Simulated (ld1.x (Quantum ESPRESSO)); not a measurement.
# astatine: what ld1.x (Quantum ESPRESSO) 7.5 does with a changed input

Command:

```bash
ld1.x < At.in > At.out
```

Input:

```
&input
   title='At', zed=85., rel=1, dft='PZ', iswitch=3,
   config='[Xe] 4f14 5d10 6s2 6p5 6d-2',
   nld=3, rlderiv=2.50, eminld=-3.0, emaxld=5.0, deld=0.02
 /
 &inputp
   pseudotype=1, tm=.true., lloc=2,
   nlcc=.false.,
   file_pseudopw='At.pp', file_wfcaegen='ae.wfc', file_wfcncgen='nc.wfc'
 /
4
6S  1  0   2.00   0.00  1.55  1.55  0.0
6P  2  1   5.00   0.00  2.10  2.10  0.0
6D  3  2  -2.00   0.30  2.30  2.30  0.0
 &test
   configts(1)='6s2 6p5'
 /
```

Output:

```
Program LD1 v.7.5

 %%%%%%%%%%%%%%%%%%%%%%%%%%%%%%%%%%%%%%%%%%%%%%%%%%%%%%%%%%%%%%%%%%%%%%%%%%%%%%
     Error in routine read_psconfig (5010):
     reading pseudo wavefunctions configuration
 %%%%%%%%%%%%%%%%%%%%%%%%%%%%%%%%%%%%%%%%%%%%%%%%%%%%%%%%%%%%%%%%%%%%%%%%%%%%%%

     stopping ...
```

**Question.** This input was made by a single change from one that runs to its end. What was changed?

**Answer.** The change: count of waves off by +1. The program refuses the input: "read_psconfig: reading pseudo wavefunctions configuration".
